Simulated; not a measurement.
Reaction (substitution at a C–S bond): `FC(F)(F)SC(F)(F)F` + `O=CO` → `O=COC(F)(F)F` + `FC(F)(F)S`

Gas-phase electronic energies from the program, PBE0-D4/def2-TZVP geometries. CCSD(T)/CBS is the MP2 limit (def2-TZVPP, def2-QZVPP) plus CCSD(T) − MP2 in def2-TZVPP, frozen cores. This one scheme is used for every species. Functionals use def2-TZVPP. One conformer a species, not always the lowest.

```tsv
level	ΔE (eV)
B97M-V	-0.11
r2SCANh-D4	-0.10
ωB97X-V	-0.12
r2SCAN	-0.08
PBE0	-0.09
HF/def2-SVP	-0.57
MP2/def2-SVP	-0.34
MP2/def2-TZVPP	-0.14
```

**Question.** What does CCSD(T)/CBS give? (Estimate.)

**Answer.** The program gave: -0.11 eV. The listed levels differ from it by 0.00, 0.01, -0.01, 0.03, 0.02, -0.46, -0.23, -0.03 eV.

Largest T1 diagnostic among the species: 0.016.

Leaving LDA and LC-ωPBE aside and taking each functional with its dispersion term where it has one, the values, not all of them listed here, spread over 0.23 eV, from BHLYP-D4 to revPBE-D4. LDA lies −0.05 eV from PBE without D4. From r2SCAN to r2SCAN0 (25 % exact exchange), in def2-TZVPP and without D4, ΔE moves by −0.07 eV.

CCSD(T)/CBS has its own doubt, a few kJ/mol and more with outer-core shells, so smaller differences from it don't rank the levels.

Wall-clock times of runs on species here (5 to 9 atoms): revPBE-D4/def2-TZVPP single point (4 runs), 0.75 to 3.2 s each on 2 to 4 threads, plus one NVIDIA H100 GPU for one of the runs; CCSD(T)/def2-QZVPP single point, 8 min on 2 threads. They ran on various AMD EPYC processors (where recorded). Some hosts and some GPUs were shared with other jobs. The program was a development build.
